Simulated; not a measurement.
Gas-phase reaction R1 → P1, each structure at its B3LYP-D3(BJ)/def2-TZVP stationary point, reached from a drawn start; harmonic modes at that level show minima.
P1, CH2O2 (SMILES O.[C-]#[O+]) (charge 0, multiplicity 1):
```xyz
5

C      0.0001     0.0293     1.6180
O     -0.0001     0.0631     2.7405
H      0.0002    -0.2405    -0.6903
O     -0.0001    -0.3688    -1.6462
H     -0.0001     0.5170    -2.0221
```
R1, CH2O2 (SMILES O.[C-]#[O+]) (charge 0, multiplicity 1, Z-matrix in Å and degrees):
```
O
C 1 1.1258
H 1 2.3423 2 172.55
O 3 0.9626 1 162.19 2 -180.00
H 4 0.9625 3 105.10 1 0.00
```

P less R. No zero-point or thermal terms. One arrangement of each flexible species, with no search for the lowest. No counterpoise correction.

Frozen-core correlation throughout.

Programs: an electronic-structure code. No computed number here is a measurement.

Total energies in hartree:

```
structure  PBE/def2-TZVPPD  B3LYP/def2-TZVPPD  CCSD(T)/aug-cc-pVTZ
---------  ---------------  -----------------  -------------------
P1             -189.621282        -189.834524          -189.507610
R1             -189.619018        -189.832942          -189.506058
```

Q: Work out the reaction energy at each level in kcal/mol (1 hartree = 627.50947 kcal/mol), and say how far PBE/def2-TZVPPD lies from CCSD(T)/aug-cc-pVTZ.

A: 
- PBE/def2-TZVPPD: (-189.621282) − (-189.619018) = -0.002264 hartree = -1.42 kcal/mol
- B3LYP/def2-TZVPPD: (-189.834524) − (-189.832942) = -0.001582 hartree = -0.99 kcal/mol
- CCSD(T)/aug-cc-pVTZ: (-189.507610) − (-189.506058) = -0.001552 hartree = -0.97 kcal/mol
PBE/def2-TZVPPD less CCSD(T)/aug-cc-pVTZ: -0.45 kcal/mol. CCSD(T)/aug-cc-pVTZ is the level counted from, the highest shown, and no exact or measured value.
